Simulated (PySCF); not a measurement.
Structure problem from calculated spectra and properties.

Formula: C3H14Ge3.

* Valence photoelectron: vertical ionisation energy: 9.05 eV [ΔSCF B3LYP/def2-SVPD]
* Polarisability: 141.6 au [B3LYP/def2-SVPD]
* Triplet: lowest triplet excitation (Tamm–Dancoff): 5.62 eV [TDA B3LYP/def2-SVPD]
* Rotational structure: rotational constants A, B, C: 1.534, 0.502, 0.454 GHz [PBE0-D3(BJ)/def2-SVP]
* 1H NMR: chemical shifts (computed TMS as zero) by class: 3.60 (2 H), 3.44 (3 H), 3.06 (2 H), 1.04 (6 H), 0.85 (1 H) ppm [GIAO HF/pcSseg-1]
* 13C NMR: chemical shifts (computed TMS as zero) by class: 20.2 (2 C), 8.6 (1 C) ppm [GIAO HF/pcSseg-1]
* UV, first state: lowest singlet excitation: 6.28 eV (198 nm, f = 0.247) [TDDFT B3LYP/def2-SVPD]

The electronic properties come from PySCF, for the isolated species, density fitting. Levels stand in brackets. Isolated species at its PBE0-D3(BJ)/def2-SVP geometry (one conformer only). Relativistic effects, spin–orbit coupling among them, are left out although an element past zinc is present. NMR classes are plain means over equivalent atoms (diastereotopic ones count apart unless rotation or inversion swaps them), as if these changed places fast.

Question: Propose a structure and show how it fits.

Answer: Numbering: `[CH3:1][CH:2]([CH3:3])[GeH2:4][GeH2:5][GeH3:6]`. 3 carbons fall into 2 classes; from least to most shielded: methyl carbon [C1/C3] (20.2 ppm, 2 C), sp3 carbon bound to germanium [C2] (8.6 ppm). Hydrogen classes from least to most shielded: 2 H on a germanium bonded to C, Ge and 2 H, Ge4 (3.60 ppm), 3 H on a germanium bonded to Ge and 3 H, Ge6 (3.44 ppm), 2 H on a germanium bonded to 2 Ge and 2 H, Ge5 (3.06 ppm), 6 H on 2 methyl carbons, C1/C3 (1.04 ppm, a mean of values up to 0.7 ppm apart in this geometry), 1 H on an sp3 carbon bound to germanium, C2 (0.85 ppm). S1 is mainly HOMO→LUMO (weight 0.89); the largest Löwdin shares of the orbital it empties are 0.27 on the germanium bonded to 2 Ge and 2 H, 0.22 on the germanium bonded to C, Ge and 2 H, 0.14 on the germanium bonded to Ge and 3 H and 0.12 on the sp3 carbon bound to germanium, of the orbital it fills 0.21 on the germanium bonded to Ge and 3 H, 0.17 on the germanium bonded to 2 Ge and 2 H, 0.16 on the germanium bonded to C, Ge and 2 H and 0.10 on a Ge–H hydrogen. The optimised geometry has point group C1 and is an asymmetric top. Structure: `C[CH](C)[GeH2][GeH2][GeH3]`. Computed isomers that give other values at the same levels: `C[CH2][Ge]([CH3])([GeH3])[GeH3]` (rotational constant A: 1.106 GHz; this holds for the one conformer computed). The assignments are read from this structure; whether some other isomer fits the data as well wasn't checked. NMR values of atoms bound to Ge lack the spin–orbit term that these neighbours bring.

Shape of the structure used: `[CH3:1][CH:2]([CH3:3])[GeH2:4][GeH2:5][GeH3:6]`: C1–C2–Ge4–Ge5 55°, C2–Ge4–Ge5–Ge6 -84°.

Wall time of the runs with 20 atoms in the input: HF/pcSseg-1 NMR shielding, 39 s; PBE0-D3(BJ)/def2-SVP geometry optimisation (2 runs), 6.7 to 12 min each; TDDFT B3LYP/def2-SVPD, 9.7 min. They ran on one thread (processor not recorded). Each time covers all that its run computed.
